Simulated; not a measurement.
Reactions of C₂H₉AlBN, SMILES `B[NH][Al]([CH3])[CH3]`.

Gas-phase electronic energies from the program, PBE0-D4/def2-TZVP geometries. CCSD(T)/CBS is the MP2 limit (def2-TZVPP, def2-QZVPP) plus CCSD(T) − MP2 in def2-TZVPP, frozen cores. This one scheme is used for every species, atoms too. Functionals use def2-TZVPP. No spin–orbit coupling; open shells (•) take unrestricted orbitals. Spin–orbit coupling would lower the free atoms: a little for Al, B, C. Elements past krypton have def2 core potentials. For Se, Sn outer-core shells are correlated without core-valence functions, so the limit isn't a true one: a few kJ/mol of doubt a bond, and 10 to 20 or more in all where bonds break to atoms. Scalar relativity is left out up to krypton. Each species was taken in one conformer, which may not be the lowest. Close contacts that the SMILES don't draw, and that count in the energies: Cl···Al 2.55 Å in `[CH3][Al]([CH3])[O]BCl`.

| reaction | HF/CBS(def2) (kcal/mol) | r2SCAN-D4 (kcal/mol) | MP2/CBS(def2) (kcal/mol) |
| --- | --- | --- | --- |
| `B[NH][Al]([CH3])[CH3]` + `N=C=O` → `[CH3][Al]([CH3])[N]=C=O` + `BN` | -21.0 | -17.5 | -17.7 |
| `B[NH][Al]([CH3])[CH3]` + `OB(O)S` → `[CH3][Al]([CH3])[S]B(O)O` + `BN` | -5.3 | -10.1 | -9.7 |
| `B[NH][Al]([CH3])[CH3]` + `C=C[SiH2]N` → `[CH3][Al]([CH3])[NH2]` + `BN[SiH2]C=C` | -2.2 | -2.0 | -2.6 |
| `B[NH][Al]([CH3])[CH3]` + `C=C[CH2][SnH3]` → `[CH3][Al]([CH3])[SnH3]` + `BNCC=C` | 20.5 | 20.5 | 23.3 |
| `B[NH][Al]([CH3])[CH3]` + `BNCC=C` → `BN(B)CC=C` + `[CH3][Al]([CH3])[NH2]` | 8.3 | 8.8 | 7.0 |
| `B[NH][Al]([CH3])[CH3]` → Al• + B• + 2 C• + 9 H• + N• | 937.0 | 1237.0 | 1243.0 |
| `B[NH][Al]([CH3])[CH3]` + `CC(O)[SeH]` → `B[Se]C(C)O` + `[CH3][Al]([CH3])[NH2]` | 8.9 | 3.6 | 3.7 |
| `B[NH][Al]([CH3])[CH3]` + `OBCl` → `[CH3][Al]([CH3])[O]BCl` + `BN` | -16.3 | -20.0 | -19.5 |

(1) Give the CCSD(T)/CBS values in the same order. (An estimate is asked.)

Largest T1 diagnostic: 0.018, for Al•.

Results:

(1) Computed: -17.3, -8.8, -2.6, 21.0, 7.7, 1231.9, 4.4, -19.1 kcal/mol.

Wall-clock times of runs on species here (4 to 15 atoms): PBE0-D4/def2-TZVPP single point (17 runs), 0.65 to 6.5 s each on 2 to 4 threads, plus one NVIDIA H100 GPU for 2 of the runs; PBE0-D4/def2-TZVP vibrational analysis (11 runs), 9 s to 13 min each on 2 to 4 threads. They ran on various AMD EPYC and Arm Neoverse processors (where recorded). Some hosts and some GPUs were shared, so the times are rough. The program was a development build.
